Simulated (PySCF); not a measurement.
Ionisation energy of Bk⁶⁹⁺ by level of theory

Bk⁶⁹⁺ [Ar] 3d10 → Bk⁷⁰⁺ [Ar] 3d9 [3d3/2^4 3d5/2^5, M_J = 5/2], as a difference of total energies. Computed with PySCF 2.14 in an even-tempered Gaussian basis (15 s from 25 bohr⁻², ratio 2.8; 13 p from 32 bohr⁻², ratio 2.8; 8 d from 32 bohr⁻², ratio 2.8; 3 f from 120 bohr⁻², ratio 3), with the two-component X2C-1e Hamiltonian. Correlated levels: [Ne] frozen; the 72 highest virtual spinors dropped. "Screened" scales the spin-orbit matrix elements by Boettger's factors to mimic the two-electron term; Breit and QED terms are absent.

```
                    method  ionisation energy (eV)
           GHF (spin-free)                  8600.1
          GMP2 (spin-free)                  8601.5
 GHF (screened spin-orbit)                  8500.3
GMP2 (screened spin-orbit)                  8501.7
```

Breit and QED terms and the two-electron picture change are absent.

The spin-free rows lack the spin-orbit shift.

For comparison: 8500 ± 50 eV (theoretical estimate listed by NIST; NIST Atomic Spectra Database, ionization energies).
